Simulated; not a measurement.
Born–Oppenheimer molecular dynamics of CH$_{6}$BClS (10 atoms, charge 0, multiplicity 1). It starts at the highest image of a converged band, a first-order saddle point between two minima.

Theory: RKS PBE/def2-SVP.

```json
{
 "ensemble": "NVE (velocity Verlet)",
 "time step": "0.5 fs",
 "steps asked": "200",
 "starting velocities drawn for": "100 K",
 "seed": "11493"
}
```

First frame:

```xyz
10
Properties=species:S:1:pos:R:3
B 0.024 0.435 0.044
Cl -0.072 -0.583 2.011
C 1.388 0.052 -0.645
H 1.425 -1.024 -0.908
H 1.471 0.621 -1.598
H 2.284 0.290 -0.036
H -1.059 0.131 -0.412
S -0.144 2.214 0.832
H 1.180 2.430 1.088
H -0.212 0.911 1.975
```

What does the run give?

The run went to its last step.

* steps done: 200
* time covered: 100 fs
* mean temperature over the second half: 341 K
* spread of the potential energy over the second half: 7.1 meV per atom
* mean potential energy of the second half above the start: -24.9 meV per atom

The conserved energy stayed within 0.038 meV per atom of its start (net change 0.017 meV per atom), so the integration is sound. The kinetic energy rose, since the run started high on the potential surface and went downhill. It ends in pieces (CH4BCl + H2S), so much of that is their flight and rotation, not heat. A run of 0.1 ps of so small a system gives no equilibrium averages. The orbitals stay closed-shell, which can raise the energy where a bond breaks towards radicals; this wasn't checked here.

What happens to the structure?

Between its relaxed ends the band would form Cl2–H10 and break B1–Cl2, S8–H10. These pairs go: Cl2–H10 1.50 → 3.22 Å, B1–Cl2 2.22 → 1.76 Å, S8–H10 1.73 → 1.40 Å. In the last frame they stand as before the step (other bonds may differ from the relaxed reactants and products). Also parted: B1–S8 1.95 → 2.62 Å. It ends as CH4BCl + H2S. Pairs count as bonded within 1.25 times the sum of covalent radii (0.12 Å more for H–H). This is one draw of velocities; another would differ in detail.

How do temperature and energy run in time?


```
time (fs)  T (K)  potential energy less start (eV)  conserved less start (meV/atom)
        0    100                             0.000                             0.00
        8     38                             0.064                             0.03
       16     69                             0.033                             0.02
       24    158                            -0.060                             0.01
       32    320                            -0.227                             0.00
       40    460                            -0.372                            -0.02
       48    331                            -0.239                             0.00
       56    200                            -0.103                             0.04
       64    352                            -0.260                             0.01
       72    460                            -0.372                            -0.03
       80    380                            -0.290                             0.00
       88    341                            -0.249                             0.02
       96    320                            -0.227                             0.00
```

Run time: 6.2 min on 2 threads of Intel(R) Xeon(R) Platinum 8259CL CPU @ 2.50GHz (Skylake/Cascade Lake) (shared host), peak memory 0.16 GiB.
